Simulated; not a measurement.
Start from `F[SiH]([SiH3])[CH2][AlH2]` and change one atom or group to get `F[SiH2][CH2][AlH2]`.

PBE0-D4/def2-TZVP geometries, multiplicity 1. Each molecule was computed in one conformer, which needn't be the lowest.

| property | `F[SiH]([SiH3])[CH2][AlH2]` |
| --- | --- |
| size of the dipole moment (PBE/def2-TZVPP) / D | 0.32 |
| HOMO energy (PBE0/def2-TZVPP) / eV | -8.07 |
| HOMO–LUMO gap (PBE/def2-TZVPP) / eV | 5.11 |
| HOMO–LUMO gap (ωB97M-V/def2-TZVPP) / eV | 10.94 |
| LUMO energy (ωB97M-V/def2-TZVPP) / eV | 0.73 |
| LUMO energy (PBE/def2-TZVPP) / eV | -1.75 |

Give the same properties after the change, and the shifts. (Estimate.)

The calculation gave: 
```csv
property,`F[SiH2][CH2][AlH2]`,shift
size of the dipole moment (PBE/def2-TZVPP) / D,1.36,1.04
HOMO energy (PBE0/def2-TZVPP) / eV,-8.49,-0.42
HOMO–LUMO gap (PBE/def2-TZVPP) / eV,4.72,-0.39
HOMO–LUMO gap (ωB97M-V/def2-TZVPP) / eV,10.57,-0.37
LUMO energy (ωB97M-V/def2-TZVPP) / eV,-0.13,-0.86
LUMO energy (PBE/def2-TZVPP) / eV,-2.50,-0.75
```

With PBE0 the HOMO falls by 0.42 eV and the LUMO falls by 0.79 eV, so the gap narrows by about 0.37 eV. PBE moves the HOMO by -0.36 eV and ωB97M-V by -0.48 eV. Dipoles are sizes alone; their direction can turn.

Positive LUMOs are unbound, so they and the gaps depend on the basis.

Wall times of runs on species here (10 to 13 atoms): PBE0-D4/def2-TZVPP single point (2 runs), 4.3 to 6 s each on 2 to 4 threads; B97M-V/def2-TZVPP single point, 13 s on 2 threads; PBE0-D4/def2-TZVP relaxation (2 runs), 46 to 50 s each on 2 to 4 threads; PBE0-D4/def2-TZVP vibrational analysis, 2.9 min on 2 threads. The processor was Arm Neoverse V1. The hosts were shared, and the program was a development build.
